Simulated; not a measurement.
Fr23+, configuration [Kr] 4d10 4f14 5s2 5p2. All-electron calculation, scalar-relativistic Kohn-Sham, LDA (Slater exchange, VWN5 correlation), spin-polarised, spherical densities, finite nucleus; open shells are filled with parallel spins first (spin-orbit coupling, left out, can overturn this in heavy ions); Fermi nuclear charge, rms radius 5.6951 fm. Program: a radial shooting solver on a logarithmic mesh with Libxc functionals.

Unscreened Slater integrals over Kohn-Sham orbitals (hartree). They are taken over the spin-up orbitals. Empty in this configuration: 5d.

| integral | value |
|---|---|
| F0(5p,5p) | 1.1898 |
| F2(5p,5p) | 0.64417 |
| F0(5p,5s) | 1.2353 |
| G1(5p,5s) | 0.83178 |
| F0(5p,4f) | 1.4476 |
| F2(5p,4f) | 0.48198 |
| G2(5p,4f) | 0.15585 |
| G4(5p,4f) | 0.14368 |
| F0(5p,4d) | 1.4475 |
| F2(5p,4d) | 0.48611 |
| G1(5p,4d) | 0.13846 |
| G3(5p,4d) | 0.14100 |
| F0(5p,5d) | 1.1357 |
| F2(5p,5d) | 0.60320 |
| G1(5p,5d) | 0.75786 |
| G3(5p,5d) | 0.48425 |
| F0(5s,5s) | 1.2896 |
| F0(5s,4f) | 1.5430 |
| G3(5s,4f) | 0.18842 |
| F0(5s,4d) | 1.5429 |
| G2(5s,4d) | 0.18115 |
| F0(5s,5d) | 1.1729 |
| G2(5s,5d) | 0.55639 |
| F0(4f,4f) | 2.3615 |
| F2(4f,4f) | 1.2158 |
| F4(4f,4f) | 0.78444 |
| F6(4f,4f) | 0.57097 |
| F0(4f,4d) | 2.3282 |
| F2(4f,4d) | 1.1603 |
| F4(4f,4d) | 0.75254 |
| G1(4f,4d) | 1.2818 |
| G3(4f,4d) | 0.84912 |
| G5(4f,4d) | 0.61335 |
| F0(4f,5d) | 1.3537 |
| F2(4f,5d) | 0.41622 |
| F4(4f,5d) | 0.21353 |
| G1(4f,5d) | 0.12597 |
| G3(4f,5d) | 0.13388 |
| G5(4f,5d) | 0.11258 |
| F0(4d,4d) | 2.3262 |
| F2(4d,4d) | 1.1867 |
| F4(4d,4d) | 0.80072 |
| F0(4d,5d) | 1.3535 |
| F2(4d,5d) | 0.41855 |
| F4(4d,5d) | 0.21138 |
| G0(4d,5d) | 0.10407 |
| G2(4d,5d) | 0.13026 |
| G4(4d,5d) | 0.11146 |
| F0(5d,5d) | 1.0906 |
| F2(5d,5d) | 0.58121 |
| F4(5d,5d) | 0.40293 |

Derived for the open shells (J is the average intra-shell exchange parameter used in DFT+U). 5p: J = F2/5 = 0.1288 hartree.

Time and hardware: the run behind this took 0.28 s of wall time on one thread (processor not recorded).
